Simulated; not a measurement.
Computed with an electronic-structure code on PBE0-D4/def2-TZVP structures; ΔE is electronic, products minus reactants. CBS: MP2 limit from def2 TZ/QZ plus the TZ coupled-cluster correction, frozen cores. This one scheme is used for every species. DFT in def2-TZVPP. One conformer a species, not always the lowest.

Reaction (substitution at a C–C bond): `C=[C]([AlH2])C(C)=N` + NH₃ → `C=[C](N)[AlH2]` + `CC=N`

```json
{"level": "r2SCAN-D4", "ΔE (eV)": "0.28"}
{"level": "PBE0", "ΔE (eV)": "0.23"}
{"level": "MP2/def2-TZVPP", "ΔE (eV)": "0.45"}
{"level": "HF/CBS(def2)", "ΔE (eV)": "0.25"}
```

Q: What does CCSD(T)/CBS give? (Best estimate.)

A: Computed: +0.41 eV. The listed levels differ from it by -0.13, -0.18, 0.04, -0.16 eV.

Largest T1 diagnostic among the species: 0.012.

The D4 term adds +0.10 eV with B3LYP and +0.06 eV with PBE0; it sums over pairs of atoms, weighted by their polarisabilities, and B3LYP, whose exchange is more repulsive, gets the larger term. In def2-TZVPP, CCSD(T) changes the Hartree–Fock value by +0.15 eV (the triples alone add +0.03 eV) and MP2 changes it by +0.20 eV. From PBE to PBE0 (25 % exact exchange), in def2-TZVPP and without D4, ΔE moves by +0.05 eV.

B3LYP here is the variant with VWN-RPA as its local correlation; programs differ in this.

CCSD(T)/CBS has its own doubt, a few kJ/mol and more with outer-core shells, so smaller differences from it don't rank the levels.

Wall-clock times of runs on species here (4 to 14 atoms): PBE0-D4/def2-TZVPP single point (4 runs), 0.46 to 7 s each; CCSD(T)/def2-TZVPP single point (4 runs), 1.6 s to 21 min each. They ran on 2 to 4 threads of AMD EPYC 7R13 or Arm Neoverse V1 (where recorded). Some hosts were shared, and the program was a development build.
